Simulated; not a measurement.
These are the eigenvalues of the occupied orbitals of an atom or ion with whole-number occupations (eV). Method: Dirac Kohn-Sham, PBE, spin-unpolarised, spherical densities, finite nucleus; Fermi nuclear charge, rms radius of each element as measured or else 0.836 A^(1/3) + 0.57 fm; computed with a radial shooting solver on a logarithmic mesh with Libxc functionals.

orbital  eigenvalue
1s1/2     -165124.4
2s1/2     -32679.61
2p1/2     -31748.78
2p3/2     -23778.09
3s1/2     -8616.490
3p1/2     -8171.062
3p3/2     -6268.436
3d3/2     -5570.185
3d5/2     -5223.333
4s1/2     -2381.936
4p1/2     -2168.776
4p3/2     -1639.021
4d3/2     -1305.286
4d5/2     -1214.984
4f5/2     -775.6250
4f7/2     -749.7139
5s1/2     -583.1561
5p1/2     -491.3409
5p3/2     -346.9959
5d3/2     -212.9982
5d5/2     -192.0238
6s1/2      -98.2172
6p1/2      -68.4680
6p3/2      -43.3777
5f5/2      -39.6719
5f7/2      -35.9739
7s1/2      -13.9303
6d3/2      -12.3941

Which element is it, and in what charge state? The configuration may be excited. Open shells, if any, fill j = l - 1/2 first.

Answer. Z = 106, seaborgium, charge +1: Sg+ in [Rn] 5f14 6d3 7s2. The list shows which subshells hold electrons but not how many an open one holds; the 1s level, -6068.2 hartree, gives Z - s = 110.2 by -(Z - s)^2/2, which with screening and relativity narrows Z to a few neighbours, and the depths of the outer levels then fix element, charge and occupations together.

The calculation behind this took 0.21 s of wall time on one thread (processor not recorded).
